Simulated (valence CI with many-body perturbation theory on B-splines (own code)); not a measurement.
# Fm⁶⁶⁺ in brief

Method: relativistic CI+MBPT: six valence electrons over a frozen Dirac-Fock core [Ar] 3d10, a basis of 9 s, 9 p, 8 d, 6 f, 3 g, 1 h functions for each j, with the one-electron correlation potential Σ1, the two-electron term Σ2, the three-electron term Σ3, Breit, model QED; selected CI, second order for the rest, scaled by the run's own slope (own B-spline code, finite nucleus).

No measured spectrum was set against this ion. As an estimate, large intervals hold to a few tenths of a per cent, small ones and those within an open d or f shell to about a per cent. Among the levels kept, up to 690 cm⁻¹ of a level comes from second order outside the variational space, and about a tenth of that is noise between levels of different J, which matters for small intervals.

Levels are named by their leading jj configuration (3d3/2^4 stands for four electrons in 3d with j = 3/2), which in mixed levels can hold well under half, so a name can repeat and another be missing.

Rates and lifetimes use the calculated energies. Strong lines usually hold to 10 to 20 %, long lifetimes can be off by a factor of two.

What is the ground level?

(4s^2 4p1/2^2 4p3/2^2) J=2, composition 67 % 4s²4p⁴ ³P + 32 % 4s²4p⁴ ¹D, g = 1.328.

What are the static dipole polarisabilities of the lowest levels?

(4s^2 4p1/2^2 4p3/2^2) J=2 0.00770; (4s^2 4p1/2^2 4p3/2^2) J=0 0.00769 bohr³, of which the core gives 0.000465.

Among levels below 56.577 Ry, which E1 lines absorb most strongly from the ground level?

to (4s^2 4p1/2 4p3/2^2 4d3/2) J=3 at 1.630 nm, f = 0.755; to (4s^2 4p1/2 4p3/2^2 4d3/2) J=2 at 1.624 nm, f = 0.648; to (4s^2 4p1/2^2 4p3/2 4d5/2) J=3 at 3.343 nm, f = 0.480.

Where does the other parity begin?

At (4s^2 4p1/2^2 4p3/2 4d3/2) J=2, 18.412 Ry.

How well does LS coupling describe the low levels?

Among the lowest 20 levels the leading LS term, summed over configurations, holds 46 % on average. For single configurations the figures are 45 % in LS and 97 % in jj coupling. Terms mix most in the J = 2 level at 45.219 Ry, where the leading one holds 22 %.

What is the ionisation energy?

4758.6 eV; NIST lists 4760 ± 40 eV (theoretical).

Name the longest-lived excited levels whose lifetime is computed, and their main decay.

(4s^2 4p1/2^2 4p3/2 4d3/2) J=0 at 18.757 Ry lives 2.11 s, mostly by M2 to (4s^2 4p1/2^2 4p3/2^2) J=2; (4s^2 4p1/2^2 4p3/2^2) J=0 at 1.007 Ry lives 95.4 ms, mostly by E2 to (4s^2 4p1/2^2 4p3/2^2) J=2; (4s^2 4p1/2^2 4p3/2 4d5/2) J=4 at 25.616 Ry lives 216 ns, mostly by M1 to (4s^2 4p1/2^2 4p3/2 4d3/2) J=3.

Timing: the run behind this needed 11 min of wall time on one thread of Intel Xeon at 2.3 GHz. The host was shared, so the time is rough.
